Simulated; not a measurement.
Reaction (ligand exchange at the Si–N bond): `N[Si]1(Cl)CO1` + H–F → `F[Si]1(Cl)CO1` + NH₃

Computed with an electronic-structure code on PBE0-D4/def2-TZVP structures; ΔE is electronic, products minus reactants. CCSD(T)/CBS is the MP2 limit (def2-TZVPP, def2-QZVPP) plus CCSD(T) − MP2 in def2-TZVPP, frozen cores. This one scheme is used for every species. DFT in def2-TZVPP. B3LYP here is the variant with VWN-RPA as its local correlation; programs differ in this. One conformer a species, not always the lowest.

| level | ΔE (kJ/mol) | difference from CCSD(T)/CBS |
| --- | --- | --- |
| PBE-D4 | -60.9 | -0.9 |
| B3LYP-D4 | -64.1 | -4.1 |
| ωB97M-V | -63.5 | -3.5 |
| B2PLYP | -67.3 | -7.3 |
| PBE0 | -61.5 | -1.5 |
| SCS-MP2/def2-TZVPP | -63.5 | -3.5 |
| CCSD(T)/def2-TZVPP | -62.7 | -2.7 |
| HF/CBS(def2) | -72.8 | -12.8 |
| MP2/CBS(def2) | -56.3 | 3.7 |
| CCSD/CBS(def2) | -60.9 | -0.9 |
| CCSD(T)/CBS | -60.0 | 0 |

Largest T1 diagnostic among the species: 0.012.

The D4 term adds +6.2 kJ/mol with B3LYP and +3.4 kJ/mol with PBE0; it sums over pairs of atoms, weighted by their polarisabilities, and B3LYP, whose exchange is more repulsive, gets the larger term. From PBE to PBE0 (25 % exact exchange), in def2-TZVPP and without D4, ΔE moves by +3.3 kJ/mol.

CCSD(T)/CBS has its own doubt, a few kJ/mol and more with outer-core shells, so smaller differences from it don't rank the levels.

Wall times of runs on species here (2 to 9 atoms): B97M-V/def2-TZVPP single point (3 runs), 0.45 to 6 s each on 2 threads; CCSD(T)/def2-TZVPP single point (4 runs), 0.25 to 75 s each on 2 to 4 threads. They ran on various AMD EPYC, Arm Neoverse and Intel Xeon processors (where recorded). Some hosts were shared, and the program was a development build.
